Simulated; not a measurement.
Neutral copernicium, configuration [Rn] 5f14 6d10 7s2 (a chosen configuration; the ground configuration is not known). Calculated with a radial shooting solver on a logarithmic mesh with Libxc functionals: scalar-relativistic Kohn-Sham, r2SCAN, spin-polarised, spherical densities, finite nucleus; meta-GGA in the generalised Kohn-Sham scheme; Fermi nuclear charge, rms radius 6.07 fm (estimated from 0.836 A^(1/3) + 0.57 fm).

Normalised radial functions P(r) = r R(r), r in bohr:

| r | 6p | 7s | 6d |
|---|---|---|---|
| 0.0008349 | 0.0047 | 0.0488 | 0.0000 |
| 0.001131 | 0.0074 | 0.0557 | 0.0000 |
| 0.001546 | 0.0118 | 0.0622 | 0.0001 |
| 0.002112 | 0.0187 | 0.0674 | 0.0002 |
| 0.002885 | 0.0294 | 0.0696 | 0.0004 |
| 0.003941 | 0.0457 | 0.0667 | 0.0009 |
| 0.005385 | 0.0698 | 0.0558 | 0.0021 |
| 0.007298 | 0.1025 | 0.0350 | 0.0044 |
| 0.00997 | 0.1455 | 0.0018 | 0.0094 |
| 0.01362 | 0.1931 | -0.0404 | 0.0196 |
| 0.01861 | 0.2300 | -0.0807 | 0.0388 |
| 0.02542 | 0.2270 | -0.0976 | 0.0723 |
| 0.03473 | 0.1458 | -0.0660 | 0.1227 |
| 0.04707 | -0.0252 | 0.0179 | 0.1796 |
| 0.0643 | -0.2359 | 0.1140 | 0.2135 |
| 0.08784 | -0.3117 | 0.1211 | 0.1639 |
| 0.12 | -0.0842 | -0.0190 | -0.0091 |
| 0.1639 | 0.3187 | -0.1748 | -0.2274 |
| 0.224 | 0.3884 | -0.0959 | -0.2663 |
| 0.3035 | -0.1231 | 0.1730 | 0.0085 |
| 0.4147 | -0.6139 | 0.2156 | 0.3711 |
| 0.5665 | -0.2345 | -0.1418 | 0.3380 |
| 0.774 | 0.6875 | -0.3757 | -0.1700 |
| 1.057 | 1.1198 | -0.0672 | -0.6977 |
| 1.433 | 0.8382 | 0.4606 | -0.8559 |
| 1.958 | 0.3638 | 0.7386 | -0.6828 |
| 2.675 | 0.0937 | 0.6381 | -0.4038 |
| 3.654 | 0.0132 | 0.3632 | -0.1812 |
| 4.992 | 0.0008 | 0.1357 | -0.0587 |
| 6.819 | 0.0000 | 0.0310 | -0.0126 |

6p: eigenvalue -62.590 eV, 4 radial nodes at r = 0.0453, 0.128, 0.287, 0.615 bohr, <r> = 1.17 bohr, 90 % of the charge inside 1.67 bohr. 7s: eigenvalue -9.613 eV, 6 radial nodes at r = 0.0101, 0.0446, 0.116, 0.251, 0.510, 1.10 bohr, <r> = 2.44 bohr, 90 % of the charge inside 3.58 bohr. 6d: eigenvalue -8.407 eV, 3 radial nodes at r = 0.118, 0.302, 0.709 bohr, <r> = 1.74 bohr, 90 % of the charge inside 2.67 bohr.

Run time: the run behind this needed 0.3 s of wall time on one thread (processor not recorded).
